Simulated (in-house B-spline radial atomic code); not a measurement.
Ionisation energies with and without relativity, with size and susceptibility from the Dirac run. Dirac energy differences include first-order Breit, QED and recoil terms. NIST's values go from ground level to ground level; the uncertainty of those that are theory runs from under 0.1 % in few-electron ions to several per cent in heavy many-electron ones. Computed with a radial B-spline atomic code at the basis-set limit: non-relativistic Hartree-Fock and Dirac-Hartree-Fock, averages of the configuration (point nuclei without relativity, finite nuclei with it).

For ions that NIST doesn't list, the configuration is carried over from the isoelectronic series.

| ion | configuration | configuration after | ionisation non-relativistic (eV) | ionisation Dirac Breit and QED (eV) | tabulated value (eV) | radius at density 0.001 (bohr) | diamagnetic susceptibility (10⁻⁶ cm³/mol) |
| --- | --- | --- | --- | --- | --- | --- | --- |
| Ni2+ | [Ar] 3d8 | [Ar] 3d7 | 34.78 | 34.50 | 35.187 | 2.875 | -12.151 |
| Pd2+ | [Kr] 4d8 | [Kr] 4d7 | 33.01 | 32.50 | 32.93 | 3.313 | -23.807 |
| Pt2+ | [Xe] 4f14 5d8 | [Xe] 4f14 5d7 | 31.62 | 30.45 | 29 | 3.52 | -33.265 |
| Ds2+ | [Rn] 5f14 6d6 7s2 | [Rn] 5f14 6d5 7s2 | - | 31.72 | - | 3.971 | -50.428 |

Time and hardware: 15 timed runs behind this took 0.04 to 2.4 s of wall time each (median 1.2 s), on one thread (processor not recorded).
